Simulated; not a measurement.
Values are calculated unless marked as measured or tabulated.
All-electron atom: the seaborgium ion Sg2+ in [Rn] 5f14 6d3 7p1 (not the ground configuration). Level of theory: Dirac Kohn-Sham, PBE, spin-unpolarised, spherical densities, finite nucleus; open shells fill j = l - 1/2 first; Fermi nuclear charge, rms radius 5.97 fm (estimated from 0.836 A^(1/3) + 0.57 fm) (a radial shooting solver on a logarithmic mesh with Libxc functionals).

Unscreened Slater integrals over Kohn-Sham orbitals (cm^-1). Large and small components are both included. Empty in this configuration: 6d5/2.

integral,value
"F0(7p1/2,7p1/2)",62900
"F0(7p1/2,6d3/2)",73207
"G1(7p1/2,6d3/2)",23279
"F0(7p1/2,5f7/2)",80645
"G4(7p1/2,5f7/2)",3185.5
"F0(7p1/2,5f5/2)",80791
"G2(7p1/2,5f5/2)",3407.5
"F0(7p1/2,6d5/2)",72230
"G3(7p1/2,6d5/2)",18741
"F0(6d3/2,6d3/2)",99677
"F2(6d3/2,6d3/2)",52871
"F0(6d3/2,5f7/2)",124440
"F2(6d3/2,5f7/2)",38128
"G3(6d3/2,5f7/2)",13799
"G5(6d3/2,5f7/2)",10698
"F0(6d3/2,5f5/2)",124860
"F2(6d3/2,5f5/2)",37158
"G1(6d3/2,5f5/2)",15553
"G3(6d3/2,5f5/2)",12828
"F0(6d3/2,6d5/2)",96624
"F2(6d3/2,6d5/2)",51092
"G2(6d3/2,6d5/2)",50895
"G4(6d3/2,6d5/2)",33862
"F0(5f7/2,5f7/2)",227210
"F2(5f7/2,5f7/2)",114160
"F4(5f7/2,5f7/2)",75298
"F6(5f7/2,5f7/2)",55614
"F0(5f7/2,5f5/2)",230240
"F2(5f7/2,5f5/2)",115690
"F4(5f7/2,5f5/2)",76340
"G2(5f7/2,5f5/2)",115420
"G4(5f7/2,5f5/2)",76191
"G6(5f7/2,5f5/2)",56296
"F0(5f7/2,6d5/2)",118010
"F2(5f7/2,6d5/2)",33909
"F4(5f7/2,6d5/2)",16776
"G1(5f7/2,6d5/2)",13691
"G3(5f7/2,6d5/2)",11380
"G5(5f7/2,6d5/2)",8899.8
"F0(5f5/2,5f5/2)",233400
"F2(5f5/2,5f5/2)",117390
"F4(5f5/2,5f5/2)",77529
"F0(5f5/2,6d5/2)",118370
"F2(5f5/2,6d5/2)",32996
"F4(5f5/2,6d5/2)",16076
"G1(5f5/2,6d5/2)",12407
"G3(5f5/2,6d5/2)",10550
"G5(5f5/2,6d5/2)",8313.0
"F0(6d5/2,6d5/2)",93882
"F2(6d5/2,6d5/2)",49780
"F4(6d5/2,6d5/2)",33089

Run time: the calculation behind this took 0.2 s of wall time on one thread (processor not recorded).
